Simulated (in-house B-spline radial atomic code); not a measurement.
## Bh+: [Kr] (4d3/2)4 (4d5/2)5 4f14 5s2 5p6 5d10 5f14 6s2 6p6 6d5 7s2 (with a hole in an inner shell)

Computed with a B-spline radial code for spherical atoms: Dirac-Kohn-Sham LDA VWN5, spherical fractional occupations, Fermi nucleus of rms radius 5.97332 fm.

Screening seen three ways: the hydrogenic charge with the same mean radius, Z_r = [3n² - l(l+1)]/(2<r>), the one with the same energy, Z_e = n√(-2ε), and Slater's rules. Values are occupation-weighted means over j. An effective charge above Z reflects the relativistic contraction of the inner shells.

```tsv
shell	electrons	ε (eV)	<r> (bohr)	Z_r	Z_e	Slater
1s	2	-169180	0.01071	140.09	111.51	106.70
2s	2	-33668	0.04397	136.47	99.49	102.85
2p	6	-27150	0.04289	116.58	89.34	102.85
3s	2	-8931	0.1158	116.62	76.86	95.75
3p	6	-7145	0.1223	102.22	68.75	95.75
3d	10	-5552	0.1145	91.68	60.60	85.85
4s	2	-2505.1	0.2484	96.61	54.28	79.25
4p	6	-1913.6	0.2716	84.67	47.44	79.25
4d	9	-1334	0.2834	74.11	39.61	68.20
4f	14	-830.06	0.271	66.41	31.24	57.45
5s	2	-629.73	0.4939	75.92	34.02	50.20
5p	6	-430.01	0.5592	65.27	28.11	50.20
5d	10	-225.16	0.6424	53.70	20.34	36.85
6s	2	-111.65	1.04	51.93	17.19	18.35
6p	6	-60.298	1.286	41.22	12.63	18.35
5f	14	-53.509	0.805	39.13	9.92	25.45
7s	2	-15.705	2.631	27.93	7.52	4.60
6d	5	-14.544	1.964	25.97	6.20	6.60
```

The least bound orbital is 6d5/2 at -13.7 eV, while the most diffuse is 7s1/2 (<r> = 2.631 bohr against 2.018 bohr): energy order and size order differ. The part-filled 4d shell lies below the filled 7s shell in orbital energy.

For the 1s electron the small component carries 18.3 % of the norm, the zero-frequency Breit interaction raises the level by 883 eV, self-energy by 672.1 eV, and vacuum polarisation lowers it by 215.6 eV.

Cost: the run behind this took 1.8 s (wall time) on one thread (processor not recorded).
